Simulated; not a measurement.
Species: Cl2+. Configuration: [Ne] 3s1.75 3p3 4s0.25 (fractional occupations, a model configuration).

Method: non-relativistic Kohn-Sham, r2SCAN, spin-polarised, spherical densities, point nucleus; open shells are filled with parallel spins first; meta-GGA in the generalised Kohn-Sham scheme; computed with a radial shooting solver on a logarithmic mesh with Libxc functionals.

Energy parts (eV):
| part | energy |
|---|---|
| total | -12476.483 |
| kinetic | 12463.437 |
| electron-nucleus | -29263.756 |
| Hartree | 5069.568 |
| exchange-correlation | -745.732 |

Orbitals (lengths in bohr, moments of r in powers of bohr; r(max) is where P^2 peaks):
[
 {"orbital": "1s up", "occ.": "1", "eigenvalue (eV)": "-2785.972", "r(max)": "0.05993"},
 {"orbital": "1s down", "occ.": "1", "eigenvalue (eV)": "-2785.010", "r(max)": "0.05992"},
 {"orbital": "2s up", "occ.": "1", "eigenvalue (eV)": "-286.2618", "r(max)": "0.3626"},
 {"orbital": "2s down", "occ.": "1", "eigenvalue (eV)": "-285.7018", "r(max)": "0.3632"},
 {"orbital": "2p up", "occ.": "3", "eigenvalue (eV)": "-225.0491", "r(max)": "0.3021"},
 {"orbital": "2p down", "occ.": "3", "eigenvalue (eV)": "-223.9573", "r(max)": "0.3028"},
 {"orbital": "3s up", "occ.": "1", "eigenvalue (eV)": "-49.4634", "r(max)": "1.247"},
 {"orbital": "3s down", "occ.": "0.75", "eigenvalue (eV)": "-43.0208", "r(max)": "1.251"},
 {"orbital": "3p up", "occ.": "3", "eigenvalue (eV)": "-35.4768", "r(max)": "1.336"},
 {"orbital": "3p down", "occ.": "0", "eigenvalue (eV)": "-29.4420", "r(max)": "1.343"},
 {"orbital": "4s up", "occ.": "0.25", "eigenvalue (eV)": "-13.0860", "r(max)": "3.477"}
]

The highest occupied level is 4s up at -13.086 eV. The configuration is held as typed, so some empty levels lie below it. Spin moment in Bohr magnetons: 3.5.

Run time: the calculation behind this took 0.19 s (wall time) on one thread (processor not recorded).
